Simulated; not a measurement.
Consider the formal exchange of groups at a Ti–F bond: `C#[C][Ti]([F])([F])[F]` + `CCCCl` → `C#[C][Ti]([F])([F])[Cl]` + `CCCF`.

Calculated with an electronic-structure code (gas phase, PBE0-D4/def2-TZVP geometries, no zero-point term in ΔE). CCSD(T)/CBS is the MP2 limit (def2-TZVPP, def2-QZVPP) plus CCSD(T) − MP2 in def2-TZVPP, frozen cores. Functionals use def2-TZVPP. B3LYP here is the variant with VWN-RPA as its local correlation; programs differ in this. For Ti outer-core shells are correlated without core-valence functions, which leaves a few kJ/mol of doubt a bond. Scalar relativity is left out up to krypton. One conformer a species, not always the lowest.

`C#[C][Ti]([F])([F])[F]`:

Cartesian coordinates in Å:
```
C 0.975 -0.774 -1.689
C 0.412 -0.326 -0.712
Ti -0.522 0.414 0.904
F -2.237 0.235 0.681
F -0.103 2.094 1.063
F 0.004 -0.477 2.301
H 1.471 -1.167 -2.548
```

`CCCCl`:

Z-matrix (Å, degrees):
```
C
C 1 1.517
H 1 1.091 2 111.0
H 1 1.092 2 111.0 3 120.1
H 1 1.094 2 111.1 3 -120.0
C 2 1.511 1 114.0 3 61.1
H 2 1.094 1 110.4 3 -61.9
H 2 1.097 1 109.9 3 -179.2
Cl 6 1.790 2 112.2 1 -64.7
H 6 1.089 2 111.6 1 176.4
H 6 1.091 2 111.6 1 54.3
```

`C#[C][Ti]([F])([F])[Cl]`:

Cartesian coordinates in Å:
```
C 0.655 1.272 1.550
C 0.261 0.532 0.671
Ti -0.408 -0.698 -0.757
F -2.063 -0.297 -1.095
F -0.286 -2.330 -0.177
Cl 0.839 -0.401 -2.513
H 1.001 1.923 2.321
```

`CCCF`:

```xyz
11

C    -0.448   -0.755    0.942
C    -0.290    0.530    0.148
C     0.685    0.405   -0.994
F     0.239   -0.537   -1.909
H    -0.796   -1.567    0.302
H    -1.169   -0.632    1.753
H     0.504   -1.063    1.385
H    -1.257    0.852   -0.252
H     0.065    1.339    0.796
H     1.669    0.075   -0.642
H     0.799    1.353   -1.529
```

Problem. Is it downhill or uphill in electronic energy at CCSD(T)/CBS, and by how much? (An estimate is asked.)

Solution. Computed: Uphill: ΔE = +39.9 kJ/mol.

Problem. What do these levels give: PBE0-D4, B3LYP-D4, ωB97M-V, PBE-QIDH, BLYP, PBE0, r2SCANh, LC-ωPBE, RPA@PBE/def2-TZVPP, HF/def2-SVP, MP2/def2-SVP, HF/CBS(def2)? (Best estimate.)

Solution. The program gave: PBE0-D4 39.4, B3LYP-D4 37.4, ωB97M-V 42.7, PBE-QIDH 38.9, BLYP 37.6, PBE0 38.8, r2SCANh 37.7, LC-ωPBE 49.9, RPA@PBE/def2-TZVPP 38.1, HF/def2-SVP 25.5, MP2/def2-SVP 44.0, HF/CBS(def2) 33.6 kJ/mol.

Largest T1 diagnostic among the species: 0.023, so the coupled-cluster value is less sure than usual.

From BLYP to BHLYP (50 % exact exchange), in def2-TZVPP and without D4, ΔE moves by −3.1 kJ/mol. In def2-TZVPP, CCSD(T) changes the Hartree–Fock value by +7.3 kJ/mol (the triples alone add −2.4 kJ/mol) and MP2 changes it by +9.1 kJ/mol.

Wall-clock times of runs on species here (7 to 11 atoms): PBE0-D4/def2-TZVPP single point (4 runs), 1.7 to 4.2 s each; B3LYP-D4/def2-TZVPP single point (4 runs), 2.3 to 7 s each; B97M-V/def2-TZVPP single point (4 runs), 4 to 14 s each; wB97M-V/def2-TZVPP single point (4 runs), 4.8 to 17 s each; PBE0-D4/def2-TZVP relaxation (4 runs), 10 to 25 s each; CCSD(T)/def2-TZVPP single point (4 runs), 36 s to 7.6 min each. They ran on 2 to 4 threads of various Arm Neoverse and Intel Xeon processors (where recorded). Some hosts were shared, so the times are rough. The program was a development build.
